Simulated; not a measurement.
Values are calculated unless marked as measured or tabulated.
All-electron atom: Rf5+ in [Rn] 5f13 (the NIST ground configuration).

Code: a radial shooting solver on a logarithmic mesh with Libxc functionals. Model: Dirac Kohn-Sham, PBE, spin-unpolarised, spherical densities, finite nucleus; open shells are shared between the two j in proportion to 2j + 1; Fermi nuclear charge, rms radius 5.95 fm (estimated from 0.836 A^(1/3) + 0.57 fm).

Energy parts (eV):
part                       energy
total                 -1053293.38
kinetic                1397307.16
electron-nucleus      -2813298.07
Hartree                 379125.85
exchange-correlation    -16428.31

Orbitals (lengths in bohr, moments of r in powers of bohr; <r^-3> diverges for s and p1/2; r(max) is where P^2 peaks):
orbital,occ.,eigenvalue (eV),<r^2>,<r^-3>,r(max),<1/r>,small-component weight
1s1/2,2,-157180.4,0.0001814,-,0.006357,155.8,1.71e-01
2s1/2,2,-30884.49,0.002613,-,0.03978,40.68,4.13e-02
2p1/2,2,-29975.08,0.001736,-,0.02712,40.87,4.17e-02
2p3/2,4,-22783.57,0.002888,55710,0.03777,26.31,3.32e-02
3s1/2,2,-8133.809,0.01705,-,0.1133,14.53,1.44e-02
3p1/2,2,-7702.246,0.01506,-,0.1039,14.48,1.44e-02
3p3/2,4,-5993.220,0.02105,14610,0.1247,10.61,1.19e-02
3d3/2,4,-5316.232,0.01555,2631,0.09487,10.51,1.18e-02
3d5/2,6,-4998.764,0.01710,1864,0.1002,9.848,1.12e-02
4s1/2,2,-2259.167,0.07726,-,0.2510,6.223,5.49e-03
4p1/2,2,-2054.330,0.07571,-,0.2457,6.126,5.40e-03
4p3/2,4,-1582.271,0.1007,4122,0.2845,4.803,4.42e-03
4d3/2,4,-1260.713,0.09709,715.6,0.2708,4.632,4.20e-03
4d5/2,6,-1179.027,0.1045,490.7,0.2813,4.397,3.98e-03
4f5/2,6,-755.4669,0.09255,129.7,0.2329,4.168,3.63e-03
4f7/2,8,-732.2540,0.09590,119.1,0.2374,4.080,3.54e-03
5s1/2,2,-579.7393,0.3095,-,0.5065,2.846,1.97e-03
5p1/2,2,-492.6172,0.3264,-,0.5145,2.737,1.86e-03
5p3/2,4,-365.9639,0.4339,1098,0.5903,2.225,1.48e-03
5d3/2,4,-238.6031,0.5117,166.5,0.6192,2.011,1.25e-03
5d5/2,6,-220.0331,0.5538,111.7,0.6421,1.914,1.17e-03
5f5/2,5.57143,-76.5799,0.9498,18.38,0.7307,1.463,7.23e-04
5f7/2,7.42857,-73.4321,1.001,16.46,0.7457,1.424,6.91e-04
6s1/2,2,-133.0749,1.412,-,1.043,1.213,5.11e-04
6p1/2,2,-105.1178,1.675,-,1.114,1.100,4.30e-04
6p3/2,4,-82.5559,2.338,186.2,1.311,0.8945,3.08e-04

The highest occupied level is 5f7/2 at -73.432 eV. The density falls to 0.001 e/bohr^3 at r = 2.95 bohr. Summed over all electrons, <r^2> = 40.01 bohr^2, which gives a Langevin (diamagnetic) susceptibility term of -31.7 x 10^-6 cm^3/mol. For comparison, the ionisation energy in NIST's Atomic Spectra Database is 77 eV (theoretical). In exact Kohn-Sham theory the highest level is minus the ionisation energy, but local and semilocal functionals leave it too shallow, through self-interaction and a potential that decays too fast; potentials with the right tail come closer. The electron density at the nucleus is 1.719e+07 e/bohr^3.

Beside tabulated values, note that spin-unpolarised runs miss the spin-polarisation part of the exchange energy of open shells.

Run time: the run behind this took 0.22 s of wall time on one thread (processor not recorded).
